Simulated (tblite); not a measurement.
Computed with GFN2-xTB (tblite): harmonic, unscaled wavenumbers at the GFN2-xTB geometry, gas phase. Errors from tens to a few hundred cm⁻¹ against measured bands are possible. Modes of hydrogen on silicon and sulfur can be 10 to 20 % off. One conformer each. Thermal functions are those of the rigid rotor and harmonic oscillator, without mixing of conformers.

Question: Order these by their ideal-gas entropy at 298.15 K and 1 bar, highest first (cal/(mol K)).
A. `C=CC(=C)C(=C)CC(F)F`
B. `S[C@]12C[C@@](C2)(C1)N`
C. `FC(F)C[n+]1ccoc1`
D. `C1CCCN1[Si@H](C[SiH3])N`
E. `C1CCC1`

Answer: D (115.0), A (105.5), C (90.6), B (83.3), E (64.2).

| SMILES | atoms | mass (u) | symmetry number | modes under 300 cm⁻¹ | ZPE (kcal/mol) | S translation (cal/(mol K)) | S rotation | S vibration | S | Cp |
| --- | --- | --- | --- | --- | --- | --- | --- | --- | --- | --- |
| N[Si@@H](C[SiH3])N1CCCC1 | 25 | 160.09 | 1 | 11 | 127.3 | 41.1 | 30.4 | 43.4 | 115.0 | 49.7 |
| C=CC(=C)C(=C)CC(F)F | 20 | 144.08 | 1 | 8 | 97.4 | 40.8 | 29.8 | 34.9 | 105.5 | 41.7 |
| FC(F)C[n+]1ccoc1 | 15 | 134.04 | 1 | 5 | 67.7 | 40.6 | 28.7 | 21.3 | 90.6 | 30.5 |
| N[C@]12C[C@](S)(C1)C2 | 16 | 115.05 | 1 | 4 | 81.4 | 40.2 | 27.8 | 15.4 | 83.3 | 30.0 |
| C1CCC1 | 12 | 56.06 | 4 | 1 | 68.9 | 38.0 | 20.8 | 5.3 | 64.2 | 16.2 |

Entropies and Cp are for 298.15 K and 1 bar.

Cost: 4 of the runs behind this (GFN2-xTB harmonic vibrations; inputs of 15 to 25 atoms) took 0.34 to 2.6 s of wall time each, on one thread of various Arm Neoverse and Intel Xeon processors. The hosts were shared with other jobs.
